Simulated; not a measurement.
Reaction: BHI2 (SMILES IBI) → BHI (SMILES I[BH], doublet) + I (doublet) (the B-I bond breaks)
Each species at its own B3LYP-D3(BJ)/def2-TZVP minimum.

Total energies in hartree. Open shells are spin-unrestricted; no spin-orbit coupling. Correlated methods leave the cores frozen (noble-gas shells, and filled d and f shells in the p block). Past Kr the def2 sets carry scalar-relativistic core potentials. Spin-orbit terms, left out, reach several kcal/mol for Br and I, and more for heavier atoms.

| species | HF/def2-TZVPP | CCSD(T)/def2-TZVPP | HF/def2-QZVPP | CCSD(T)/def2-QZVPP | CCSDT(Q)/def2-TZVPP |
|---|---|---|---|---|---|
| 1: BHI2 (SMILES IBI) | -618.63735 | -619.06647 | -618.64067 | -619.11502 | -619.06862 |
| 2: BHI (SMILES I[BH], doublet) | -321.88415 | -322.13382 | -321.88643 | -322.16009 | -322.13551 |
| 3: I (doublet) | -296.65857 | -296.79430 | -296.65973 | -296.81374 | -296.79495 |

Task: Work out the bond dissociation energy (electronic) in kJ/mol: take Hartree-Fock from def2-QZVPP, extrapolate the CCSD(T) correlation energy as X^-3 (X = 3, 4), and add CCSDT(Q) - CCSD(T) in def2-TZVPP. 1 hartree = 2625.5 kJ/mol.

Result: 
Species 1: correlation (64·(-0.47435) - 27·(-0.42912))/37 = -0.50736; step -0.00215; E1 = -618.64067 + (-0.50736) + (-0.00215) = -619.15018
Species 2: correlation (64·(-0.27366) - 27·(-0.24967))/37 = -0.29117; step -0.00169; E2 = -321.88643 + (-0.29117) + (-0.00169) = -322.17929
Species 3: correlation (64·(-0.15401) - 27·(-0.13573))/37 = -0.16735; step -0.00065; E3 = -296.65973 + (-0.16735) + (-0.00065) = -296.82773
-1·E1 +1·E2 +1·E3 = 0.14316 hartree = 375.9 kJ/mol.
